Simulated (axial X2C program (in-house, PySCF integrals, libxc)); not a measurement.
**Photoelectron levels of PdAt⁻ by EOM-IP-CCSD**

Computed with an axial X2C code built on PySCF integrals: two-component X2C with atomic mean-field Coulomb and Gaunt terms, Gaussian nuclei, basis At dyall-acv3z, Pd dyall-acv3z with contracted cores.

R = 3.041 Å (1.150 times 2.644 Å, the PBE0 minimum at charge -1 for the lowest determinant).

Vertical detachment energies of PdAt⁻ to the states of PdAt:

```csv
Ω of PdAt,vertical detachment energy (eV),above lowest (cm⁻¹),ionised spinor,one-hole weight
3/2,2.566,0,"61% At pπ, 34% Pd dπ",0.94
1/2,2.599,262,"39% Pd dσ, 36% At pσ, 13% At pπ",0.94
1/2,3.125,4508,"69% Pd dπ, 14% Pd dσ, 12% At pπ",0.92
5/2,3.139,4618,100% Pd dδ,0.91
```

This point took 23 s on 1 thread of Arm Neoverse V1, on a shared host.

Reference electrons by ω block (each with its −ω partner): 1/2: 38, 3/2: 20, 5/2: 7, 7/2: 1. 18 electrons of PdAt⁻ correlated (inner shells frozen), 84 natural virtual spinors (a truncated set); levels can be off by some tenths of an eV. Roots sought by Ω: (1/2: 4, 3/2: 3, 5/2: 1); rows need 60 % one-particle weight and stop where some Ω has no more roots. Missing are any skipped roots, higher Ω and states of a further excitation; these come out far too high here and may in truth be low or lowest. T1 of the reference 0.016 (Lee–Taylor). Number of frozen shells: At 5 s, 4 p, 3 d, 1 f; Pd 4 s, 3 p, 1 d.
